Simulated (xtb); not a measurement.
xtb input:

```bash
xtb mol.xyz --gfn 2 --sp --chrg 0 --uhf 2
```
mol.xyz:
```
6

N      0.12844904     1.02940642    -0.63494246
H     -0.20449131     0.91429197    -1.58578061
H     -0.39642999     1.78628645    -0.21088064
H      1.10152442     1.31131656    -0.67789342
F     -0.15013623    -1.20321022     0.74214542
H     -0.04852034    -0.38884796     0.23984315
```

### Question
Which total energy does the run end on?

### Answer
-9.20615 Eh (GFN2-xTB).
